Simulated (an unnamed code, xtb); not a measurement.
One start, two levels: [TiI3]+ (intended: SMILES [I][Ti+]([I])[I]), every atom displaced at random, sigma 0.30 A.

```xyz
4

Ti     0.0175     0.6862     0.7471
I      1.2036    -2.0390     0.2484
I     -2.0886    -0.5846    -0.5445
I      0.8676     1.9373    -0.4511
```
Charge +1, spin multiplicity 1.

With GFN2-xTB in xtb the first stationary point (minimum) lies 331.7 kcal/mol below the start; the intended bonds are there; point group C3v.

Task: What does B3LYP (VWN5)/def2-TZVP with def2 ECPs, restricted as run in the unnamed code give from the same start?

Result: The same connectivity: the first stationary point (minimum) lies 140.2 kcal/mol below the start; the intended bonds are there; point group C3v.
Distances (Å): Ti1–I2 2.489, Ti1–I3 2.489, Ti1–I4 2.489; angles (°): I2–Ti1–I3 113.5, I2–Ti1–I4 113.5, I3–Ti1–I4 113.5.  Bonds are judged by distance (1.2 times the sum of covalent radii, 1.32 for bridging hydrogen, 1.5 where pieces are held stiffly; atoms across a flat four-ring of two O, N, S or halogen bridges, and doubly bridged s-block atoms, are not joined).
